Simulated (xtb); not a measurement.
xtb input (GFN2-xTB):

```bash
xtb mol.xyz --gfn 2 --sp --chrg 1 --uhf 1
```
mol.xyz:
```
4

S     -0.79407653    -0.02069915     0.61353267
S      0.79407653     0.02069915    -0.61353267
H     -1.69423360     0.00448942    -0.39988276
H      1.69423360    -0.00448942     0.39988276
```

End of the output:

```
         :::::::::::::::::::::::::::::::::::::::::::::::::::::
         ::                     SUMMARY                     ::
         :::::::::::::::::::::::::::::::::::::::::::::::::::::
         :: total energy              -7.016624173188 Eh    ::
         :: gradient norm              0.008800176452 Eh/a0 ::
         :: HOMO-LUMO gap              3.191743565074 eV    ::
         ::.................................................::
         :: SCC energy                -7.039689223307 Eh    ::
         :: -> isotropic ES            0.122786948606 Eh    ::
         :: -> anisotropic ES          0.001934778546 Eh    ::
         :: -> anisotropic XC          0.002551474702 Eh    ::
         :: -> dispersion             -0.001383926481 Eh    ::
         :: repulsion energy           0.023065050119 Eh    ::
         :: add. restraining           0.000000000000 Eh    ::
         :: total charge               1.000000000000 e     ::
         :::::::::::::::::::::::::::::::::::::::::::::::::::::

           -------------------------------------------------
          |                Property Printout                |
           -------------------------------------------------

    * Orbital Energies and Occupations

         #    Occupation            Energy/Eh            Energy/eV
      -------------------------------------------------------------
         1        2.0000           -1.0002235             -27.2175
         2        2.0000           -0.9728924             -26.4738
         3        2.0000           -0.7607712             -20.7016
         4        2.0000           -0.7415488             -20.1786
         5        2.0000           -0.7060260             -19.2119
         6        2.0000           -0.6914624             -18.8156
         7        1.0000           -0.6133444             -16.6900 (HOMO)
         8                         -0.4960500             -13.4982 (LUMO)
         9                         -0.4135847             -11.2542
        10                         -0.3850324             -10.4773
        11                         -0.2656340              -7.2283
        12                         -0.2655904              -7.2271
        13                         -0.2653615              -7.2209
        14                         -0.2411083              -6.5609
        15                         -0.2367494              -6.4423
        16                         -0.1774370              -4.8283
        17                         -0.1747151              -4.7542
Note: The following floating-point exceptions are signalling: IEEE_DENORMAL
normal termination of xtb
        18                          0.0310164               0.8440
       ...                                ...                  ...
        20                          0.3445810               9.3765
      -------------------------------------------------------------
                  HL-Gap            0.1172944 Eh            3.1917 eV
             Fermi-level           -0.6035503 Eh          -16.4234 eV

     #   Z          covCN         q      C6AA      α(0)
     1  16 S        1.899     0.277   130.265    19.210
     2  16 S        1.899     0.277   130.265    19.210
     3   1 H        0.921     0.223     0.989     1.555
     4   1 H        0.921     0.223     0.989     1.555

 Mol. C6AA /au·bohr⁶  :        615.651553
 Mol. C8AA /au·bohr⁸  :      27780.912797
 Mol. α(0) /au        :         41.529635

Wiberg/Mayer (AO) data.
largest (>0.10) Wiberg bond orders for each atom

 ---------------------------------------------------------------------------
     #   Z sym  total        # sym  WBO       # sym  WBO       # sym  WBO
 ---------------------------------------------------------------------------
     1  16 S    2.577 --     2 S    1.635     3 H    0.926
     2  16 S    2.577 --     1 S    1.635     4 H    0.926
     3   1 H    0.950 --     1 S    0.926
     4   1 H    0.950 --     2 S    0.926
 ---------------------------------------------------------------------------

Topologies differ in total number of bonds
Writing topology from bond orders to xtbtopo.mol

molecular dipole:
                 x           y           z       tot (Debye)
 q only:       -0.000      -0.000       0.000
   full:       -0.000      -0.000       0.000       0.000
molecular quadrupole (traceless):
                xx          xy          yy          xz          yz          zz
 q only:        5.323       0.031      -3.410       0.175      -0.042      -1.913
  q+dip:        5.736      -0.012      -3.293       1.715      -0.017      -2.444
   full:        6.207       0.000      -3.649       1.393      -0.025      -2.558

           -------------------------------------------------
          | TOTAL ENERGY               -7.016624173188 Eh   |
          | GRADIENT NORM               0.008800176452 Eh/α |
          | HOMO-LUMO GAP               3.191743565074 eV   |
           -------------------------------------------------

------------------------------------------------------------------------
------------------------------------------------------------------------
 total:
 SCF:
```
